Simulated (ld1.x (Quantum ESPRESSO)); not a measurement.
# Pseudopotential generation for Co (Z = 27): PAW, PBEsol, scalar-relativistic.

cobalt, PAW, made with ld1.x (Quantum ESPRESSO) 7.5 (PBEsol, scalar-relativistic). Core [Ne], reference 3s2 3p6 3d7 4s2 4p0. Waves: 3s (bound): rcut 1.25, rcutus 1.50 bohr; 4s (bound): rcut 1.25, rcutus 1.50 bohr; 3p (bound): rcut 1.15, rcutus 1.40 bohr; 4p (bound, empty): rcut 1.15, rcutus 1.40 bohr; 3d (bound): rcut 1.45, rcutus 1.75 bohr; 3d channel at 2.6 Ry: rcut 1.45, rcutus 1.75 bohr; 4f channel at 0.1 Ry: rc 1.90 bohr. Local part: the f channel. Core correction: a·sin(br)/r model core inside 1.25 bohr. Augmentation charge: BESSEL, radius 1.20 bohr.

All-electron outer shells of the reference configuration (PBEsol, scalar-relativistic, ld1.x):

| shell | level (eV) | outermost node (bohr) | outermost maximum (bohr) |
| --- | --- | --- | --- |
| 2s | -898.08 | 0.08 | 0.21 |
| 2p | -769.45 | – | 0.17 |
| 3s | -102.14 | 0.31 | 0.66 |
| 3p | -65.51 | 0.28 | 0.68 |
| 3d | -8.23 | – | 0.66 |
| 4s | -5.49 | 0.96 | 2.32 |
| 4p | -1.25 | 1.05 | 3.21 |

Q: Does the generator finish with these settings?

A: Yes, a potential is produced and its reference levels are reproduced.

Q: Estimate the cutoffs (Ry, on a coarse ladder) from which the occupation-weighted sum of valence levels, in a spherical-Bessel basis at the reference potential, stays within 10 and 1 mRy of its value at 400 Ry.

A: 50 Ry and 80 Ry.

Q: What does a ghost test show?

A: No extra level below or beside the all-electron valence levels (s, p, d, f tested).

Q: Is the overlap operator S = 1 + Σ q|β⟩⟨β| positive definite (Bessel basis up to 400 Ry)?

A: Yes: its lowest eigenvalue is 0.07 (s channel).

Its largest configuration-test error is -2.4 meV (3s2 3p6 3d7 4s1 4p0). Test run stopped at test 2 of 7 (negative rho).

Cost: the run behind this needed 1.3 s of wall time on one thread (processor not recorded).
